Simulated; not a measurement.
Bonds to the group Y in Y-Te(OH). All species are isolated molecules in the gas phase. Each species was relaxed from one start; no search for lower structures was made at this level. In the def2 sets, heavy atoms carry core potentials. Strings in code marks are SMILES.

The adiabatic ionisation energy (no zero-point term) from two functionals at the same geometries (B3LYP-D3(BJ)/def2-SVP), both: PBE-D3(BJ)/def2-TZVP and B3LYP-D3(BJ)/def2-TZVP. B3LYP has the VWN-RPA correlation part, as in Gaussian.

```json
[
 {"species": "Y = n-butyl (`C(C[Te]O)CC`)", "PBE-D3(BJ)/def2-TZVP (eV)": "7.50", "B3LYP-D3(BJ)/def2-TZVP (eV)": "7.69"},
 {"species": "Y = benzyl", "PBE-D3(BJ)/def2-TZVP (eV)": "7.32", "B3LYP-D3(BJ)/def2-TZVP (eV)": "7.52"},
 {"species": "Y = phenyl (`O[Te]c1ccccc1` (H–O–Te–C torsion 87°, O–Te–C–C torsion 9°))", "PBE-D3(BJ)/def2-TZVP (eV)": "7.32", "B3LYP-D3(BJ)/def2-TZVP (eV)": "7.49"},
 {"species": "Y = 2,2,2-trifluoroethyl", "PBE-D3(BJ)/def2-TZVP (eV)": "8.17", "B3LYP-D3(BJ)/def2-TZVP (eV)": "8.39"}
]
```

Over these rows, drawn at random from the members with no instability flagged (it was tested for open shells, ions and some series alone), PBE minus B3LYP-D3(BJ): mean -0.20 eV, from -0.22 eV to -0.17 eV.
